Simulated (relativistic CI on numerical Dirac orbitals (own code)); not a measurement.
Method of calculation: Dirac-Coulomb-Breit CI, KLI orbitals optimised for each configuration, model QED, unscaled Slater integrals (own radial code, finite nucleus).

CI space (outside the closed core [Ar] 3d10 4s2): 4p⁶4d¹⁰4f¹⁴, 4p⁶4d¹⁰4f¹³5s, 4p⁶4d¹⁰4f¹²5s², 4p⁶4d¹⁰4f¹³5p, 4p⁶4d¹⁰4f¹²5s5p, 4p⁶4d¹⁰4f¹²5p², 4p⁶4d¹⁰4f¹³5d, 4p⁶4d¹⁰4f¹²5s5d, 4p⁶4d⁹4f¹³5s², 4p⁶4d¹⁰4f¹²5p5d, 4p⁶4d⁹4f¹⁴5s, 4p⁶4d¹⁰4f¹³5f, 4p⁶4d⁹4f¹³5s5p, 4p⁶4d¹⁰4f¹³6s, 4p⁶4d¹⁰4f¹²5d², 4p⁶4d⁹4f¹⁴5p, 4p⁶4d¹⁰4f¹³6p, 4p⁶4d⁹4f¹³5p², 4p⁶4d¹⁰4f¹³5g, 4p⁶4d⁹4f¹³5s5d, 4p⁶4d¹⁰4f¹³6d, 4p⁵4d¹⁰4f¹³5s², 4p⁶4d⁸4f¹⁴5s², 4p⁶4d⁹4f¹⁴5d, 4p⁶4d⁹4f¹³5p5d, 4p⁶4d¹⁰4f¹³6f, 4p⁶4d¹⁰4f¹³7s, 4p⁶4d¹⁰4f¹³7p, 4p⁵4d¹⁰4f¹³5s5p, 4p⁶4d⁸4f¹⁴5s5p, 4p⁵4d¹⁰4f¹⁴5s, 4p⁶4d⁹4f¹³5d², 4p⁶4d⁹4f¹⁴5f, 4p⁵4d¹⁰4f¹³5p², 4p⁶4d⁸4f¹⁴5p², 4p⁶4d⁹4f¹⁴6s. Levels of other configurations are missing.

At this charge energies of transitions that change n are usually good to better than 1 %, and those within a shell (Δn = 0) to a few per cent.

Outline of the computed level scheme of Th XXXI. Lowest level of each configuration: 4p⁶4d¹⁰4f¹⁴ ¹S0 at 0.000 eV; 4p⁶4d¹⁰4f¹³5s ³F°4 at 131.595 eV; 4p⁶4d¹⁰4f¹³5p ³D3 at 196.254 eV; 4p⁶4d¹⁰4f¹²5s² ³H6 at 271.075 eV; 4p⁶4d¹⁰4f¹²5s5p ⁵G°6 at 327.886 eV.

Some strong electric-dipole decays among the lowest 45 levels: 4p⁶4d¹⁰4f¹³5p ³G5 → 4p⁶4d¹⁰4f¹³5s ³F°4 (3.1e+11 s⁻¹); 4p⁶4d¹⁰4f¹³5p ³G4 → 4p⁶4d¹⁰4f¹³5s ¹F°3 (3.0e+11 s⁻¹); 4p⁶4d¹⁰4f¹³5p ³D1 → 4p⁶4d¹⁰4f¹³5s ³F°2 (2.9e+11 s⁻¹); 4p⁶4d¹⁰4f¹³5p ¹D2 → 4p⁶4d¹⁰4f¹³5s ³F°3 (2.9e+11 s⁻¹); 4p⁶4d¹⁰4f¹³5p ³F2 → 4p⁶4d¹⁰4f¹³5s ³F°2 (2.5e+11 s⁻¹); 4p⁶4d¹⁰4f¹³5p ¹F3 → 4p⁶4d¹⁰4f¹³5s ³F°3 (2.4e+11 s⁻¹); 4p⁶4d¹⁰4f¹³5p ³F4 → 4p⁶4d¹⁰4f¹³5s ³F°4 (2.0e+11 s⁻¹); 4p⁶4d¹⁰4f¹³5p ³F3 → 4p⁶4d¹⁰4f¹³5s ¹F°3 (1.8e+11 s⁻¹).

LS names give the leading component of a level, which can be under half, so a name can repeat, a term be missing and a line seem to break the LS rules.

Time and hardware: the calculation behind this took 11 s of wall time on one thread (processor not recorded).
